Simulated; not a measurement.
Gas-phase electronic energies from the program, PBE0-D4/def2-TZVP geometries. CCSD(T)/CBS adds triple-zeta CCSD(T) − MP2 to the extrapolated MP2 energy (def2 sets, frozen cores). This one scheme is used for every species. Functionals use def2-TZVPP. One conformer a species, not always the lowest.

Consider the cleavage of the B–Si bond: `C[Si](O)(S)BF` + NH₃ → `NBF` + `C[SiH](O)S`.

```csv
level,ΔE (kJ/mol)
PBE0,-168.1
SCS-MP2/def2-TZVPP,-173.5
MP2/def2-QZVPP,-173.1
CCSD/CBS(def2),-169.2
```

Q: What does CCSD(T)/CBS give? (Best estimate.)

A: Computed: -166.7 kJ/mol. The listed levels differ from it by -1.4, -6.8, -6.4, -2.5 kJ/mol.

Largest T1 diagnostic among the species: 0.013.

From PBE to PBE0 (25 % exact exchange), in def2-TZVPP and without D4, ΔE moves by −6.1 kJ/mol. The D4 term adds +6.3 kJ/mol with B3LYP and +3.8 kJ/mol with PBE0; it sums over pairs of atoms, weighted by their polarisabilities, and B3LYP, whose exchange is more repulsive, gets the larger term.

B3LYP here is the variant with VWN-RPA as its local correlation; programs differ in this.

CCSD(T)/CBS has its own doubt, a few kJ/mol and more with outer-core shells, so smaller differences from it don't rank the levels.

Wall times of runs on species here: CCSD(T)/def2-QZVPP single point (2 runs), 10 s to 2.8 min each. They ran on 2 threads of AMD EPYC 7R13 (where recorded). Some shared hosts; development build.
